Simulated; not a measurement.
All-electron atom: Pa XLIII in [Kr] 4d10 4f3 (the NIST ground configuration).

Calculated with a radial shooting solver on a logarithmic mesh with Libxc functionals: Dirac Kohn-Sham, BLYP, spin-unpolarised, spherical densities, finite nucleus; open shells fill j = l - 1/2 first; Fermi nuclear charge, rms radius 5.6995 fm.

Energy parts (hartree):
part                       energy
total                 -26217.7811
kinetic                32096.6534
electron-nucleus      -64250.2984
Hartree                 6333.4682
exchange-correlation    -397.6043

Orbitals (lengths in bohr, moments of r in powers of bohr; <r^-3> diverges for s and p1/2; r(90%) holds 90 % of the orbital's charge):
orbital,occ.,eigenvalue (hartree),<r>,<r^2>,r(90%),<r^-3>
1s1/2,2,-4204.622,0.01388,0.0002703,0.0257,-
2s1/2,2,-835.0520,0.05750,0.003988,0.0909,-
2p1/2,2,-808.0328,0.04660,0.002751,0.0788,-
2p3/2,4,-674.7705,0.05669,0.003917,0.0922,33970
3s1/2,2,-257.9104,0.1490,0.02553,0.220,-
3p1/2,2,-245.5964,0.1399,0.02293,0.211,-
3p3/2,4,-214.6266,0.1576,0.02885,0.236,8507
3d3/2,4,-194.9439,0.1360,0.02166,0.211,1507
3d5/2,6,-188.6129,0.1412,0.02322,0.218,1169
4s1/2,2,-107.5857,0.3102,0.1086,0.442,-
4p1/2,2,-102.0464,0.3065,0.1068,0.441,-
4p3/2,4,-92.79914,0.3356,0.1276,0.481,2613
4d3/2,4,-84.01703,0.3254,0.1214,0.476,452.4
4d5/2,6,-82.18151,0.3335,0.1273,0.487,345.0
4f5/2,3,-71.35940,0.3064,0.1069,0.459,91.88
4f7/2,0,-70.81832,0.3099,0.1092,0.463,86.70

The highest occupied level is 4f5/2 at -1941.8 eV. For comparison, the ionisation energy in NIST's Atomic Spectra Database is 1980 eV (theoretical). In exact Kohn-Sham theory the highest level is minus the ionisation energy, but local and semilocal functionals leave it too shallow, through self-interaction and a potential that decays too fast; potentials with the right tail come closer. The electron density at the nucleus is 5.718e+06 e/bohr^3.

Beside tabulated values, note that spin-unpolarised runs miss the spin-polarisation part of the exchange energy of open shells.

Time and hardware: the run behind this took 0.12 s of wall time on one thread (processor not recorded).
